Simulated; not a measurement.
**Nudged elastic band run: AsBH4O2**

Input file:

```yaml
crystal:
  periodic: [false, false, false]
  atoms:
    - { symbol: B, position_ang: [-0.245881, 1.625439, -0.090491] }
    - { symbol: O, position_ang: [-0.416207, 0.343972, -0.44716] }
    - { symbol: As, position_ang: [-0.397685, -1.035597, 0.72899] }
    - { symbol: O, position_ang: [1.230625, -1.629315, 0.413316] }
    - { symbol: H, position_ang: [-0.115976, 1.929739, 1.069825] }
    - { symbol: H, position_ang: [-0.231841, 2.452783, -0.960831] }
    - { symbol: H, position_ang: [-1.134482, -1.93482, -0.258685] }
    - { symbol: H, position_ang: [1.403646, -1.809302, -0.510863] }
basis:
  gaussian: { orbitals: def2-SVP }
hamiltonian:
  xc: { name: BHLYP }
neb:
  order_check: false
  images: 7
  f_tol: 0.03
  max_iterations: 60
  final_atoms:
    - { symbol: B, position_ang: [-0.18827219, 1.33624411, -0.17084944] }
    - { symbol: O, position_ang: [-0.80176535, 0.52334521, 0.6942095] }
    - { symbol: As, position_ang: [-0.63990989, -1.28024782, 0.79039957] }
    - { symbol: O, position_ang: [1.10623768, -1.45183318, 0.62136594] }
    - { symbol: H, position_ang: [0.54884723, 0.89360824, -1.02286478] }
    - { symbol: H, position_ang: [-0.39496828, 2.51611667, -0.09306038] }
    - { symbol: H, position_ang: [-0.99655346, -1.5012523, -0.68173562] }
    - { symbol: H, position_ang: [1.45858325, -1.09308192, -0.19336379] }
  initial_path:
    images:
      - { positions_ang: [[-0.245881, 1.625439, -0.090491], [-0.416207, 0.343972, -0.44716], [-0.397685, -1.035597, 0.72899], [1.230625, -1.629315, 0.413316], [-0.115976, 1.929739, 1.069825], [-0.231841, 2.452783, -0.960831], [-1.134482, -1.93482, -0.258685], [1.403646, -1.809302, -0.510863]] }
      - { positions_ang: [[-0.2095603, 1.5801525, -0.10687988], [-0.42275661, 0.3274273, -0.54687213], [-0.50939152, -1.01150089, 0.66754923], [1.18019948, -1.52892813, 0.50400956], [0.16173508, 1.87887369, 0.84482634], [-0.41132482, 2.41425206, -0.68745364], [-1.08693459, -1.97352017, -0.3229803], [1.39023228, -1.74385735, -0.4080982]] }
      - { positions_ang: [[-0.17323959, 1.53486599, -0.12326876], [-0.42930622, 0.31088259, -0.64658425], [-0.62109804, -0.98740479, 0.60610847], [1.12977396, -1.42854125, 0.59470312], [0.43944615, 1.82800839, 0.61982769], [-0.59080864, 2.37572112, -0.41407628], [-1.03938719, -2.01222035, -0.38727559], [1.37681857, -1.6784127, -0.3053334]] }
      - { positions_ang: [[-0.13691889, 1.48957949, -0.13965763], [-0.43585583, 0.29433789, -0.74629638], [-0.73280456, -0.96330868, 0.5446677], [1.07934844, -1.32815438, 0.68539668], [0.71715723, 1.77714308, 0.39482903], [-0.77029245, 2.33719018, -0.14069892], [-0.99183978, -2.05092052, -0.45157089], [1.36340485, -1.61296805, -0.20256859]] }
      - { positions_ang: [[-0.10059819, 1.44429299, -0.15604651], [-0.44240544, 0.27779318, -0.8460085], [-0.84451108, -0.93921258, 0.48322693], [1.02892292, -1.2277675, 0.77609024], [0.9948683, 1.72627778, 0.16983038], [-0.94977627, 2.29865924, 0.13267844], [-0.94429238, -2.0896207, -0.51586619], [1.34999113, -1.5475234, -0.09980379]] }
      - { positions_ang: [[-0.12251669, 1.41728077, -0.15974724], [-0.53224542, 0.33918119, -0.460954], [-0.79336078, -1.02447139, 0.56002009], [1.04825161, -1.28378392, 0.73740916], [0.88336304, 1.51811039, -0.12834341], [-0.81107427, 2.3530236, 0.07624374], [-0.95735765, -1.9425286, -0.55733355], [1.37713916, -1.43391303, -0.12319379]] }
      - { positions_ang: [[-0.14443519, 1.39026855, -0.16344797], [-0.6220854, 0.4005692, -0.0758995], [-0.74221049, -1.1097302, 0.63681325], [1.0675803, -1.33980034, 0.69872809], [0.77185777, 1.30994301, -0.4265172], [-0.67237228, 2.40738795, 0.01980903], [-0.97042292, -1.7954365, -0.5988009], [1.40428719, -1.32030266, -0.14658379]] }
      - { positions_ang: [[-0.16635369, 1.36325633, -0.16714871], [-0.71192537, 0.4619572, 0.309155], [-0.69106019, -1.19498901, 0.71360641], [1.08690899, -1.39581676, 0.66004701], [0.6603525, 1.10177562, -0.72469099], [-0.53367028, 2.46175231, -0.03662568], [-0.98348819, -1.6483444, -0.64026826], [1.43143522, -1.20669229, -0.16997379]] }
      - { positions_ang: [[-0.18827219, 1.33624411, -0.17084944], [-0.80176535, 0.52334521, 0.6942095], [-0.63990989, -1.28024782, 0.79039957], [1.10623768, -1.45183318, 0.62136594], [0.54884723, 0.89360824, -1.02286478], [-0.39496828, 2.51611667, -0.09306038], [-0.99655346, -1.5012523, -0.68173562], [1.45858325, -1.09308192, -0.19336379]] }
```

Command:

```bash
$ dft run input.yaml --threads 2 --pin off --max-ram 3072MiB --backend cpu --events-out ev --progress --plain --runs-dir out
```

Output, in part (warnings, iteration lines, the closing report on the highest movable image, with atoms numbered from 0):

```
NEB end point (image 0): max|allowed force component| = 9.629e-3 eV/Å (the criterion of neb.relax_end_points is 1.000e-2)
NEB end point (image 8): max|allowed force component| = 7.008e-3 eV/Å (the criterion of neb.relax_end_points is 1.000e-2)
NEB iter   1: max|band force component| = 1.950e1 eV/Å  barrier→ = 4.3566 eV  barrier← = 4.3368 eV  Δτ_max = 0.2000 Å  (236 SCF iters)
NEB iter   2: max|band force component| = 3.170e0 eV/Å  barrier→ = 0.8041 eV  barrier← = 0.7843 eV  Δτ_max = 0.1991 Å  (233 SCF iters)
NEB iter   3: max|band force component| = 1.827e0 eV/Å  barrier→ = 0.6758 eV  barrier← = 0.6560 eV  Δτ_max = 0.2000 Å  (226 SCF iters)
NEB iter   4: max|band force component| = 1.355e0 eV/Å  barrier→ = 0.5641 eV  barrier← = 0.5443 eV  Δτ_max = 0.1950 Å  (235 SCF iters)
NEB iter   5: max|band force component| = 1.078e0 eV/Å  barrier→ = 0.3613 eV  barrier← = 0.3415 eV  Δτ_max = 0.1974 Å  (221 SCF iters)
NEB iter   6: max|band force component| = 1.168e0 eV/Å  barrier→ = 0.2133 eV  barrier← = 0.1935 eV  Δτ_max = 0.1012 Å  (230 SCF iters)
NEB iter   7: max|band force component| = 7.632e-1 eV/Å  barrier→ = 0.1564 eV  barrier← = 0.1366 eV  Δτ_max = 0.1012 Å  (229 SCF iters)
NEB iter   8: max|band force component| = 2.331e-1 eV/Å  barrier→ = 0.1210 eV  barrier← = 0.1012 eV  CI = image 4  Δτ_max = 0.1979 Å  (229 SCF iters)
NEB iter   9: max|band force component| = 2.955e-1 eV/Å  barrier→ = 0.0691 eV  barrier← = 0.0493 eV  CI = image 4  Δτ_max = 0.1002 Å  (229 SCF iters)
NEB iter  10: max|band force component| = 5.473e-1 eV/Å  barrier→ = 0.0668 eV  barrier← = 0.0470 eV  CI = image 3  Δτ_max = 0.0501 Å  (222 SCF iters)
NEB iter  11: max|band force component| = 3.352e-1 eV/Å  barrier→ = 0.0643 eV  barrier← = 0.0445 eV  CI = image 4  Δτ_max = 0.0501 Å  (223 SCF iters)
NEB iter  12: max|band force component| = 2.558e-1 eV/Å  barrier→ = 0.0629 eV  barrier← = 0.0431 eV  CI = image 4  Δτ_max = 0.1002 Å  (224 SCF iters)
NEB iter  13: max|band force component| = 2.083e-1 eV/Å  barrier→ = 0.0529 eV  barrier← = 0.0331 eV  CI = image 4  Δτ_max = 0.0997 Å  (229 SCF iters)
NEB iter  14: max|band force component| = 1.615e-1 eV/Å  barrier→ = 0.0470 eV  barrier← = 0.0272 eV  CI = image 4  Δτ_max = 0.0601 Å  (223 SCF iters)
NEB iter  15: max|band force component| = 1.646e-1 eV/Å  barrier→ = 0.0436 eV  barrier← = 0.0238 eV  CI = image 4  Δτ_max = 0.0302 Å  (209 SCF iters)
NEB iter  16: max|band force component| = 1.477e-1 eV/Å  barrier→ = 0.0424 eV  barrier← = 0.0226 eV  CI = image 4  Δτ_max = 0.0302 Å  (207 SCF iters)
NEB iter  17: max|band force component| = 2.246e-1 eV/Å  barrier→ = 0.0435 eV  barrier← = 0.0237 eV  CI = image 5  Δτ_max = 0.0151 Å  (206 SCF iters)
NEB iter  18: max|band force component| = 1.422e-1 eV/Å  barrier→ = 0.0424 eV  barrier← = 0.0226 eV  CI = image 4  Δτ_max = 0.0150 Å  (187 SCF iters)
NEB iter  19: max|band force component| = 8.927e-2 eV/Å  barrier→ = 0.0419 eV  barrier← = 0.0221 eV  CI = image 4  Δτ_max = 0.0110 Å  (169 SCF iters)
NEB iter  20: max|band force component| = 4.721e-2 eV/Å  barrier→ = 0.0416 eV  barrier← = 0.0218 eV  CI = image 4  Δτ_max = 0.0036 Å  (166 SCF iters)
NEB iter  21: max|band force component| = 1.905e-2 eV/Å  barrier→ = 0.0415 eV  barrier← = 0.0217 eV  CI = image 4  Δτ_max = 0.0000 Å  (344 SCF iters)
Total energy: -65663.59799759 eV, -2413.0927180263 hartree
Atom 0 at    -0.188374     1.482300    -0.102618 Å, force    -0.007108    -0.018836     0.002901 eV/Å
Atom 1 at    -0.929613     0.368262    -0.114867 Å, force     0.001592     0.014211    -0.005908 eV/Å
Atom 2 at    -0.659426    -1.237825     0.666295 Å, force    -0.000150    -0.005786     0.004726 eV/Å
Atom 3 at     1.098459    -1.371304     0.612308 Å, force     0.004106     0.001253    -0.002691 eV/Å
Atom 4 at     0.906743     1.499896     0.397282 Å, force    -0.000431     0.001710     0.000148 eV/Å
Atom 5 at    -0.657499     2.461473    -0.617559 Å, force     0.002453     0.006086    -0.001465 eV/Å
Atom 6 at    -0.961521    -1.972913    -0.637035 Å, force     0.002580     0.002567     0.001204 eV/Å
Atom 7 at     1.483429    -1.286989    -0.259706 Å, force    -0.003043    -0.001204     0.001085 eV/Å
Dipole moment:    -0.005464    -0.341447    -0.174874 e Å
```

It converged. A vibrational analysis at the climbing image gives one clearly imaginary mode, 54i cm⁻¹: a first-order saddle point.

Final band (atoms are numbered from 1 in the order of the input):

```csv
image,path coordinate (Å),energy (eV),dihedral B1–O2–As3–O4 (°)
0,0.00,0.000,-102
1,0.46,0.005,-84
2,0.91,0.020,-68
3,1.37,0.036,-51
4,1.83,0.042,-33
5,2.29,0.040,-13
6,2.75,0.036,8
7,3.21,0.027,27
8,3.67,0.020,44
```

The run took 8.8 min on 2 threads of Arm Neoverse N1, with other jobs on the host, peak memory 0.2 GiB.
